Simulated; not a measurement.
Reactions of C2H7InOS (`C[CH2][In]([OH])[SH]`).

Computed with an electronic-structure code on PBE0-D4/def2-TZVP structures; ΔE is electronic, products minus reactants. CCSD(T)/CBS is the MP2 limit (def2-TZVPP, def2-QZVPP) plus CCSD(T) − MP2 in def2-TZVPP, frozen cores. This one scheme is used for every species. DFT in def2-TZVPP. B3LYP here is the variant with VWN-RPA as its local correlation; programs differ in this. Elements past krypton have def2 core potentials. For Br, Ge, In, Ti outer-core shells are correlated without core-valence functions, which leaves a few kJ/mol of doubt a bond. Scalar relativity is left out up to krypton. Each species was taken in one conformer, which may not be the lowest. Close contacts that the SMILES don't draw, and that count in the energies: S···Al 2.53 Å in `F[SiH]([AlH2])S`.

```csv
reaction,B3LYP-D4 (kJ/mol),CCSD(T)/CBS(def2) (kJ/mol)
`C[CH2][In]([OH])[SH]` + `CCCOC` → `C[O][In]([OH])[SH]` + `CCCCC`,-59,-65
`C[CH2][In]([OH])[SH]` + `[GeH3][Br]` → `[OH][In]([SH])[Br]` + `C[CH2][GeH3]`,-54,-58
`C[CH2][In]([OH])[SH]` + `CC1BN1` → `C[CH2][InH][OH]` + `CC1NB1S`,34,41
`C[CH2][In]([OH])[SH]` + `[F][Ti]([F])([SH])[Cl]` → `C[CH2][In]([OH])[Cl]` + `[F][Ti]([F])([SH])[SH]`,26,25
`C[CH2][In]([OH])[SH]` + H–F → `[OH][In]([F])[SH]` + ethane,-85,-72
`C[CH2][In]([OH])[SH]` + `CNC(C)C` → `C[CH](C)[In]([OH])[SH]` + ethylmethylamine,10,10
`C[CH2][In]([OH])[SH]` + `O[SiH](F)[AlH2]` → `C[CH2][In]([OH])[OH]` + `F[SiH]([AlH2])S`,97,95
`C[CH2][In]([OH])[SH]` + HBr → `CCBr` + `[OH][InH][SH]`,21,28
`C[CH2][In]([OH])[SH]` + `SCc1ccccc1` → `CCSCc1ccccc1` + `[OH][InH][SH]`,12,18
`C[CH2][In]([OH])[SH]` + `FBS` → `[OH][In]([F])[SH]` + `CCBS`,51,52
```

Largest T1 diagnostic: 0.026, for `[F][Ti]([F])([SH])[SH]`, so its coupled-cluster energy is less sure.

Wall-clock times of runs on species here (2 to 22 atoms): PBE0-D4/def2-TZVPP single point (29 runs), 0.15 to 13 s each on 2 to 5 threads, plus one NVIDIA H100 GPU for 5 of the runs; PBE0-D4/def2-TZVP vibrational analysis (20 runs), 1.2 s to 4.3 min each on 2 to 4 threads, plus one NVIDIA H100 GPU for one of the runs. They ran on various AMD EPYC, Arm Neoverse and Intel Xeon processors (where recorded). Some hosts and some GPUs were shared, and the program was a development build.
